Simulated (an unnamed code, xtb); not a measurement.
**Isomers of C6H8S in order of energy**

7 gas-phase structures of C6H8S, from a drawn sample of its isomers (lower ones may exist). Each was relaxed with GFN2-xTB; where two conformers were screened, the lower at r2SCAN-D4/def2-SVP is listed:

A. `C#CCCC(C)=S`, a singlet
B. `C=CC1=CSCC1`, a singlet
C. `C=CCC(=S)C=C`, a singlet
D. `CS/C=C1/C=CC1`, a singlet
E. `C=C(C)C(C)=C=S`, a singlet
F. `C=C=C(C)C(C)=S`, a singlet
G. `S=C=CC1CCC1`, a singlet

Task: Which do you expect lowest at r2SCAN-D4/def2-SVP, and how would the others follow?

Result: Calculated order at r2SCAN-D4/def2-SVP: B (0.0), E (13.1), F (20.9), C (22.1), G (25.0), D (31.8), A (36.0) kcal/mol.

Energies above the lowest of each column, in kcal/mol; the last columns are at PBE0-D3(BJ)/def2-SVP geometries and were run for some of them only (a dash: not run or not comparable):

```tsv
structure	GFN2-xTB	HF/STO-3G	r2SCAN-D4/def2-SVP	PBE0-D3(BJ)/def2-SVP	CCSD(T)/def2-SVP + ΔMP2/def2-TZVPP
B	0.0	0.0	0.0	0.0	0.0
E	18.0	40.6	13.1	17.3	15.1
F	22.7	56.9	20.9	24.2	23.3
C	26.5	57.3	22.1	–	–
G	14.8	25.1	25.0	–	–
D	28.4	35.5	31.8	–	–
A	29.3	53.6	36.0	–	–
```

Every level run on B puts it lowest or level with the lowest. Flexible structures stand in one conformer each, not always the lowest. Frequencies (GFN2-xTB) were run for B, E, F alone. The ΔMP2 step shifts differences by up to 3.1 kcal/mol, which makes them less sure. ΔMP2 is the change of the MP2 energy from the smaller to the larger basis.

Over these structures GFN2-xTB departs from r2SCAN-D4/def2-SVP by 4.7 kcal/mol on average once a common shift is removed. The r2SCAN-D4/def2-SVP energy: about 2 s on a shared host (unnamed code).

Hardware for the timed runs behind this: 4 threads of Arm Neoverse V1. The machines were shared, and the unnamed code was a development build.
